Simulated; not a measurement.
A geometry optimisation was started from the structure below. [H3O4Si]− (intended: bonds 3 H–O, 4 O–Si), torsions set: O3-Si2-O4-H7 = 90 deg, O3-Si2-O5-H8 = 120 deg.

```xyz
8

O     -1.4913     0.7665     0.7815
Si    -0.2450     0.0238     0.2594
O     -0.5456    -1.3026    -0.7346
O      0.8428     0.9119    -0.6663
O      0.7745    -0.6266     1.4332
H     -1.3089    -1.1264    -1.2764
H      0.3664     1.5194    -1.2216
H      1.6072    -0.1658     1.4248
```
Charge -1, spin multiplicity 1.

Where does a relaxation with PBE0/def2-TZVPD, restricted take it?

After 35 energy evaluations the energy has fallen by 14.61 kJ/mol and the intended bonds are there. The end point (C3): minimum. The set torsions now read 109, -144°.

Final geometry:
Bond lengths (Å): O1–Si2 1.558, Si2–O3 1.684, Si2–O4 1.685, Si2–O5 1.684, O3–H6 0.959, O4–H7 0.959, O5–H8 0.959; angles (°): O1–Si2–O3 115.2, O1–Si2–O4 115.2, O1–Si2–O5 115.2, O3–Si2–O4 103.2, O3–Si2–O5 103.2, O4–Si2–O5 103.2, Si2–O3–H6 106.9, Si2–O4–H7 106.9, Si2–O5–H8 106.9.

Bonds are judged by distance (1.2 times the sum of covalent radii, 1.32 for bridging hydrogen, 1.5 where pieces are held stiffly; atoms across a flat four-ring of two O, N, S or halogen bridges, and doubly bridged s-block atoms, are not joined).
